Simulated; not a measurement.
Problem. Charge is removed step by step from the 6s level of At, starting from [Hg] 6p5. Calculated with a radial shooting solver on a logarithmic mesh with Libxc functionals: scalar-relativistic Kohn-Sham, r2SCAN, spin-unpolarised, spherical densities, finite nucleus; meta-GGA in the generalised Kohn-Sham scheme; Fermi nuclear charge, rms radius 5.5391 fm. At the starting occupation the eigenvalue is -19.959 eV. Estimate the energy to remove one whole electron from this level, the eigenvalue at the end, and how far E(n) bends from a straight line.

Solution. Delta-SCF 24.584 eV; final eigenvalue -29.393 eV; the deviation from the straight line is -1.180 eV at 0.5 electron removed, the largest on the grid computed. Slater's transition state (half an electron removed) gives 24.557 eV. Integrating minus the eigenvalue over the occupation (Janak's theorem) gives 24.596 eV. In this scalar-relativistic scheme the density is built from large components alone, so the theorem holds only approximately. The mean slope of the eigenvalue, de/dn, is 9.43 eV per electron.

Cost: 9 timed runs behind this took 0.13 to 0.16 s of wall time each (median 0.14 s), on one thread (processor not recorded).
